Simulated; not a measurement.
Results at the PBE0-D4/def2-TZVP geometry: LUMO energy (PBE0/def2-TZVPP) -2.66 eV; HOMO–LUMO gap (PBE/def2-TZVPP) 3.07 eV; LUMO energy (ωB97M-V/def2-TZVPP) -0.52 eV.

Each molecule was computed in one conformer, which needn't be the lowest.

Q: Which molecule gave them?
A. `CC[O][Ti]([F])([F])[F]`
B. `C[O][Ti]([SH])([Cl])[Cl]`
C. `[OH][Ti]([OH])([OH])[OH]`
D. `[OH][Ti]([OH])([Cl])[Cl]`

A: B. The others give `[OH][Ti]([OH])([Cl])[Cl]`: -2.71, 3.93, -0.52; `CC[O][Ti]([F])([F])[F]`: -2.06, 4.77, 0.26; `[OH][Ti]([OH])([OH])[OH]`: -1.12, 5.16, 0.82.

Wall times of runs on species here: PBE0-D4/def2-TZVP vibrational analysis (3 runs), 2.1 to 2.6 min each. They ran on 2 to 4 threads of various AMD EPYC and Arm Neoverse processors, plus one NVIDIA H100 GPU for one of the runs. Shared hosts and GPUs; development build.
